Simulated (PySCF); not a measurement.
PySCF 2.14 output of an unrestricted r2SCAN calculation on a single atom or ion in cc-pVDZ-X2C (9s8p6d4f1g, 100 functions), with the spin-free X2C one-electron Hamiltonian (Gaussian nucleus):

```
SCF conv_tol = 1e-09
number electrons alpha = 50  beta = 43
    J. W. Furness, A. D. Kaplan, J. Ning, J. P. Perdew, and J. Sun.,  J. Phys. Chem. Lett. 11, 8208-8215 (2020)
    J. W. Furness, A. D. Kaplan, J. Ning, J. P. Perdew, and J. Sun.,  J. Phys. Chem. Lett. 11, 9248-9248 (2020)
    J. W. Furness, A. D. Kaplan, J. Ning, J. P. Perdew, and J. Sun.,  J. Phys. Chem. Lett. 11, 8208-8215 (2020)
    J. W. Furness, A. D. Kaplan, J. Ning, J. P. Perdew, and J. Sun.,  J. Phys. Chem. Lett. 11, 9248-9248 (2020)
cycle= 1 E= -29574.0236269314  delta_E= -0.0129  |g|= 0.0981  |ddm|= 0.366
cycle= 2 E= -29574.0213414232  delta_E= 0.00229  |g|= 0.136  |ddm|= 0.191
cycle= 3 E= -29574.0252038908  delta_E= -0.00386  |g|= 0.0128  |ddm|= 0.123
cycle= 4 E= -29574.0252416252  delta_E= -3.77e-05  |g|= 0.000364  |ddm|= 0.0128
cycle= 5 E= -29574.0252417087  delta_E= -8.35e-08  |g|= 7.82e-05  |ddm|= 0.00124
cycle= 6 E= -29574.0252417108  delta_E= -2.13e-09  |g|= 2.54e-06  |ddm|= 0.000176
cycle= 7 E= -29574.0252417108  delta_E= -6.18e-11  |g|= 9.14e-07  |ddm|= 1.34e-05
converged SCF energy = -29574.0252417108  <S^2> = 15.75309  2S+1 = 8.0007724
```

The run itself started from symmetry-adapted Hartree-Fock orbitals and held the occupation by maximum overlap, on a logarithmic radial grid, so the iterations belong to that start.

Which element, charge and spin multiplicity is this?

Pu⁺ (plutonium, charge +1), multiplicity 8; the state was [Rn] 5f6 6d1, one real determinant (an excited configuration).

⟨L²⟩ = 18.13 against 30 for a pure H term, so this real determinant mixes terms. Spin-orbit coupling, absent here, splits the open shell strongly.
